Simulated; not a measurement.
Results of a calculation; reference values are marked as such.
Species: neutral einsteinium. Configuration: [Rn] 5f11 7s2. Level of theory: Dirac Kohn-Sham, PBEsol, spin-unpolarised, spherical densities, finite nucleus; open shells fill j = l - 1/2 first; Fermi nuclear charge, rms radius 5.85 fm (estimated from 0.836 A^(1/3) + 0.57 fm) (a radial shooting solver on a logarithmic mesh with Libxc functionals).

Unscreened Slater integrals over Kohn-Sham orbitals (cm^-1). Large and small components are both included.

integral          value
F0(5f7/2,5f7/2)  169850
F2(5f7/2,5f7/2)   82205
F4(5f7/2,5f7/2)   53130
F6(5f7/2,5f7/2)   38836
F0(5f7/2,7s1/2)   65330
G3(5f7/2,7s1/2)  3552.1
F0(5f7/2,5f5/2)  173290
F2(5f7/2,5f5/2)   84107
F4(5f7/2,5f5/2)   54435
G2(5f7/2,5f5/2)   83966
G4(5f7/2,5f5/2)   54364
G6(5f7/2,5f5/2)   39769
F0(5f7/2,6p3/2)  130920
F2(5f7/2,6p3/2)   55451
G2(5f7/2,6p3/2)   35955
G4(5f7/2,6p3/2)   26257
F0(7s1/2,7s1/2)   51132
F0(7s1/2,5f5/2)   65549
G3(7s1/2,5f5/2)  3178.9
F0(7s1/2,6p3/2)   63427
G1(7s1/2,6p3/2)  7487.5
F0(5f5/2,5f5/2)  176890
F2(5f5/2,5f5/2)   86196
F4(5f5/2,5f5/2)   55887
F0(5f5/2,6p3/2)  132450
F2(5f5/2,6p3/2)   55028
G2(5f5/2,6p3/2)   34272
G4(5f5/2,6p3/2)   25255
F0(6p3/2,6p3/2)  115030
F2(6p3/2,6p3/2)   62362

Timing: the run behind this took 0.22 s of wall time on one thread (processor not recorded).
